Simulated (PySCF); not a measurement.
C7H6O3.
SMILES with atom numbers: `[O:1]=[CH:2][O:3][c:4]1[cH:5][cH:6][c:7]([OH:8])[cH:9][cH:10]1` (hydrogens: H11 on C2; H12 on C5; H13 on C6; H14 on O8; H15 on C9; H16 on C10)

Computed with PySCF at wB97X-D/def2-SVPD, non-relativistic, on one gas-phase PBE0-D3(BJ)/def2-SVP geometry that isn't relaxed in the solvent. The solvent is an IEF-PCM continuum (Bondi radii, 1.10 Å for H, scaled by 1.2), and excitations are vertical TDDFT with non-equilibrium linear response and a frozen core. Only the electrostatic response of the medium enters.

Gas-phase singlets (H = HOMO, L = LUMO):

```csv
state,E (eV),λ (nm),f,leading configuration
S1,5.008,248,0.034,H→L+1 72%
S2,5.604,221,0.249,H→L 74%
S3,5.750,216,0.002,H-2→L 58%
S4,6.381,194,0.000,H→L+2 91%
S5,6.583,188,0.222,H→L+3 34%
```

Question: What are the lowest 5 singlets in chloroform (ε = 4.711)?

Answer: 
```csv
state,E (eV),λ (nm),f,leading configuration,change by rank (eV)
S1,4.991,248,0.052,H→L+1 84%,-0.017
S2,5.525,224,0.345,H→L 88%,-0.079
S3,5.825,213,0.002,H-2→L 75%,+0.075
S4,6.500,191,0.318,H-1→L+1 61%,+0.119
S5,6.630,187,0.000,H→L+3 86%,+0.047
```

Question: What are the lowest 5 singlets in acetonitrile (ε = 35.69)?

Answer: 
```csv
state,E (eV),λ (nm),f,leading configuration,change by rank (eV)
S1,5.000,248,0.048,H→L+1 82%,-0.008
S2,5.537,224,0.330,H→L 85%,-0.067
S3,5.857,212,0.002,H-2→L 74%,+0.107
S4,6.522,190,0.297,H-1→L+1 60%,+0.141
S5,6.676,186,0.000,H→L+3 79%,+0.093
```

Question: How do the frontier levels move from gas to acetonitrile?

Answer: 
| orbital | gas (eV) | solvent (eV) | change (eV) |
| --- | --- | --- | --- |
| LUMO+2 | 2.06 | 2.39 | +0.33 |
| LUMO+1 | 1.11 | 1.17 | +0.06 |
| LUMO | 1.09 | 1.11 | +0.02 |
| HOMO | -8.31 | -8.28 | +0.03 |
| HOMO-1 | -9.49 | -9.45 | +0.04 |
| HOMO-2 | -10.41 | -10.50 | -0.09 |
| HOMO-3 | -11.42 | -11.42 | 0.00 |

The HOMO–LUMO gap goes from 9.40 to 9.38 eV. Rows go by rank; for LUMO+2 the atom shares or the degeneracy differ between the runs, so the row needn't follow one orbital.

Conformer computed: `[O:1]=[CH:2][O:3][c:4]1[cH:5][cH:6][c:7]([OH:8])[cH:9][cH:10]1`: O1–C2–O3–C4 0°, C2–O3–C4–C5 -2°, H–O8–C7–C6 1°.

Run times: 3 timed runs behind this (TDDFT wB97X-D/def2-SVPD; inputs of 16 atoms) took 61 to 76 s of wall time each, on one thread of Arm Neoverse V1. The hosts were shared, so the times are rough.
